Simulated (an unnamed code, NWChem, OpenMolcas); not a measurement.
Abstraction of Cl: CClF3 + SiCl3 → CF3 + SiCl4

Species: CClF3 `FC(F)(F)Cl`, singlet; SiCl3 `Cl[Si](Cl)Cl`, doublet; CF3 (trifluoromethyl radical) `F[C](F)F`, doublet; SiCl4 (silicon tetrachloride) `Cl[Si](Cl)(Cl)Cl`, singlet. A radical takes Cl: the energy is the difference in strength between the C–Cl bond broken and the Si–Cl bond made.

Shapes, held fixed at every level: PBE0-D4/def2-TZVP. Programs: unnamed code, NWChem 7.3.0, OpenMolcas 26.06. A level may come from different programs for different species; with the same settings they agree closely. The zero-point and thermal change to 298 K, harmonic and unscaled (PBE0-D4/def2-TZVP), is -0.4 kJ/mol.

```json
{"level": "HF/def2-TZVPP", "kind": "Hartree–Fock", "ΔH(298 K) (kJ/mol)": "-121.0", "less CCSD(T)/CBS estimate": "-23.5"}
{"level": "PBE0/def2-SVP", "kind": "global hybrid", "ΔH(298 K) (kJ/mol)": "-79.3", "less CCSD(T)/CBS estimate": "+18.2"}
{"level": "PBE0-D4/def2-TZVPP", "kind": "global hybrid", "ΔH(298 K) (kJ/mol)": "-90.6", "less CCSD(T)/CBS estimate": "+6.9"}
{"level": "r2SCAN0-D4/def2-TZVPP", "kind": "global hybrid", "ΔH(298 K) (kJ/mol)": "-99.6", "less CCSD(T)/CBS estimate": "-2.1"}
{"level": "B2PLYP/def2-TZVPP", "kind": "double hybrid", "ΔH(298 K) (kJ/mol)": "-94.5", "less CCSD(T)/CBS estimate": "+3.0"}
{"level": "CCSD(T)/def2-SVP", "kind": "coupled cluster or CI", "ΔH(298 K) (kJ/mol)": "-88.0", "less CCSD(T)/CBS estimate": "+9.5"}
{"level": "CCSD/def2-SVP", "kind": "coupled cluster or CI", "ΔH(298 K) (kJ/mol)": "-92.0", "less CCSD(T)/CBS estimate": "+5.5"}
{"level": "CCSD(T)/CBS estimate", "kind": "coupled cluster or CI", "ΔH(298 K) (kJ/mol)": "-97.5", "less CCSD(T)/CBS estimate": "0.0"}
```

The highest level, CCSD(T)/CBS estimate, gives ΔH(298 K) = -97.5 kJ/mol; the levels span -121.0 to -79.3. The column of differences is taken from that level and isn't an error. No measured value is set beside it here. Open shells run unrestricted. The CBS estimate extrapolates MP2 from def2-TZVPP and def2-QZVPP and adds CCSD(T) − MP2 in the triple-zeta set, cores frozen.

Run times, for example: CCSD(T)/def2-SVP single point in the unnamed code (4 runs, 4 to 5 atoms), 1 to 2.7 s each on 2 threads; r2SCAN0-D4/def2-TZVPP single point in the unnamed code (4 runs, 4 to 5 atoms), 2.2 to 7 s each on 2 threads; PBE0-D4/def2-TZVP vibrational analysis in the unnamed code (4 runs, 4 to 5 atoms), 20 to 97 s each on 2 threads. Some hosts were shared with other jobs. The unnamed code was a development build.
